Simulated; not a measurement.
Polarisabilities and homonuclear dispersion coefficients (atomic units). Level of theory: non-relativistic Kohn-Sham, LDA (Slater exchange, Perdew-Wang correlation), spin-polarised, spherical densities, point nucleus; open shells are filled with parallel spins first (spin-orbit coupling, left out, can overturn this in heavy ions) (a radial shooting solver on a logarithmic mesh with Libxc functionals). Response by self-consistent Sternheimer equations with the Hartree and adiabatic LDA kernel. For heavy and open-shell atoms this level of theory can miss by tens of per cent. "Uncoupled" leaves out the induced potential. Quadrupole and octupole values are given only where no p, d or f shell is open. The Sternheimer factor gamma scales a distant field gradient at the nucleus by 1 - gamma.

| species | configuration | alpha1 (bohr^3) | alpha1, uncoupled | alpha2 (bohr^5) | alpha3 (bohr^7) | C6 | C8 | Sternheimer gamma | recommended alpha1 |
|---|---|---|---|---|---|---|---|---|---|
| Cf3+ | [Rn] 5f9 | 7.358 | 14.73 | - | - | 54.10 | - | - | - |
| Cu | [Ar] 3d10 4s1 | 41.52 | 62.10 | 387.9 | 6428 | 266.8 | 12670 | -9.82 | 46.5 +/- 0.5 |
| Po | [Hg] 6p4 | 48.56 | 79.77 | - | - | - | - | - | 44 +/- 4 |
| Ge2+ | [Ar] 3d10 4s2 | 10.44 | 18.36 | 31.38 | 174.6 | 40.52 | 751.1 | -5.95 | - |
| Eu+ | [Xe] 4f7 6s1 | 93.61 | 128.5 | - | - | 848.9 | - | - | - |
| Ne2+ | [He] 2s2 2p4 | 0.8746 | 1.089 | - | - | 1.111 | - | - | - |
| Gd | [Xe] 4f7 5d1 6s2 | 168.3 | 339.5 | - | - | 2688 | - | - | 158 +/- 20 |
| Pt+ | [Xe] 4f14 5d9 | 14.20 | 22.97 | - | - | 105.0 | - | - | - |

Recommended values: Schwerdtfeger and Nagle, table of static dipole polarisabilities (2023 update), measured or computed.

Beside tabulated values, note that relativity, absent from the non-relativistic runs, is large for the heavy elements.

Time and hardware: 8 timed runs behind this took 0.23 to 2.4 s of wall time each (median 1.6 s), on one thread (processor not recorded).
